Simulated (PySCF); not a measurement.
## From a computed spectrum to the compound

A species of 3 atoms with charge 3 has these harmonic modes (PBE0, small Gaussian bases with core potentials, PySCF 2.14.0):

```csv
cm⁻¹,km/mol,symmetry
243,16.7,σ+
254,0.0,π
254,0.0,π
2409,0.4,σ+
```

(1) Which species is it, and in which structure?

## Answers

(1) [Ce(CO)]3+ (singlet in the valence; each metal's 4f electrons, 1 of them, lie in its core potential, out of spins and levels):
```xyz
3

Ce    0.0000    0.0000   -0.5591
C     0.0000    0.0000    2.1592
O     0.0000    0.0000    3.2708
```
Ideal gas at 298.15 K and 1 bar: S = 276.0 J/(mol K), Cp = 51.2 J/(mol K), H − H(0 K) = 12.5 kJ/mol (rigid rotor, harmonic modes, spin degeneracy alone, that of the 4f electrons in the core included). An lcecp potential fixes the number of 4f electrons, so in runs with it no electron can move into or out of that shell.
 This is one of several that fit.
